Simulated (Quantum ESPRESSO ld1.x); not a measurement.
The numbers below are computed, except where a source is named.
Fr3+, configuration [Hg] 6p4 (the NIST ground configuration). Code: ld1.x of Quantum ESPRESSO 7.5. Model: Dirac Kohn-Sham, PW86 exchange with PBE correlation, spin-unpolarised, spherical densities, point nucleus; open shells fill j = l - 1/2 first.

X-ray form factor f0, the Fourier transform of the density (f0(0) = 84):

sin(theta)/lambda (1/angstrom),f0 (electrons)
0.05,83.103
0.1,80.625
0.15,77.086
0.2,73.067
0.25,69.011
0.3,65.154
0.4,58.270
0.5,52.366
0.6,47.263
0.8,39.087
1,32.895
1.25,26.822
1.5,22.132
2,16.391

The run behind this took 1.4 s of wall time on one thread (processor not recorded).
